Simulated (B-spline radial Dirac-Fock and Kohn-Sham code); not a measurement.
**Magnetic form factor of the 4f shell of Am⁴⁵⁺**

System: Am⁴⁵⁺ in the configuration [Kr] 4d10 4f4.

The run's input, task.json:

```json
{"items": [{
  "Z": 95,
  "q": 45,
  "cfg": [[1, 0, 2], [2, 0, 2], [2, 1, 6], [3, 0, 2], [3, 1, 6], [3, 2, 10], [4, 0, 2], [4, 1, 6], [4, 2, 10], [4, 3, 4]],
  "A": 243,
  "rrms": 5.9048,
  "do": ["scatter"],
  "s": [0.0, 0.08, 0.09, 0.11, 0.14, 0.17, 0.21, 0.25, 0.31, 0.38, 0.46, 0.57, 0.69, 0.85, 1.04, 1.27, 1.55, 1.9, 2.33, 2.85, 3.48, 4.26, 5.21],
  "pz": [0, 0.1, 0.14, 0.19, 0.26, 0.36, 0.5, 0.69, 0.95, 1.3, 1.8, 2.5, 3.4, 4.7, 6.5, 8.9, 12.0, 17.0, 23.0, 32.0, 45.0],
  "hv_scatter": [1000, 2000, 8047.8, 17479.3, 50000, 100000, 200000, 1000000]
}]}
```

Command: `python xray_run.py task.json out`

Model: Dirac-Fock densities. Program: a radial finite-basis atomic code. ⟨j_K⟩ is the integral of the 4f radial density with the spherical Bessel function j_K(4πsr), s = sin θ/λ.

Hund's rules give S = 2, L = 6, J = 4 for 4f4, so g = 0.600, and the dipole approximation is F = ⟨j0⟩ + C₂⟨j2⟩ with C₂ = (2 − g)/g = 2.333.

```tsv
s (Å⁻¹)	⟨j0⟩	⟨j2⟩	⟨j4⟩	⟨j6⟩	F (dipole)
0	1.0000	0.0000	0.0000	0.0000	1.0000
0.08	0.9955	0.0018	0.0000	0.0000	0.9997
0.09	0.9943	0.0023	0.0000	0.0000	0.9996
0.11	0.9915	0.0034	0.0000	0.0000	0.9994
0.14	0.9863	0.0055	0.0000	0.0000	0.9990
0.17	0.9798	0.0080	0.0000	0.0000	0.9986
0.21	0.9694	0.0122	0.0001	0.0000	0.9978
0.25	0.9568	0.0171	0.0001	0.0000	0.9968
0.31	0.9344	0.0259	0.0003	0.0000	0.9948
0.38	0.9030	0.0380	0.0006	0.0000	0.9917
0.46	0.8609	0.0540	0.0012	0.0000	0.9868
0.57	0.7941	0.0786	0.0027	0.0001	0.9774
0.69	0.7124	0.1073	0.0055	0.0002	0.9627
0.85	0.5957	0.1453	0.0115	0.0006	0.9347
1.04	0.4561	0.1849	0.0221	0.0016	0.8875
1.27	0.3016	0.2181	0.0396	0.0043	0.8104
1.55	0.1517	0.2321	0.0647	0.0105	0.6933
```

Radial moments of the shell: ⟨r²⟩ = 0.09567, ⟨r⁴⟩ = 0.01450, ⟨r⁶⟩ = 0.003204 in powers of bohr.

Values without a named source are computed, but for edge energies of neutral atoms, which are taken from tables.
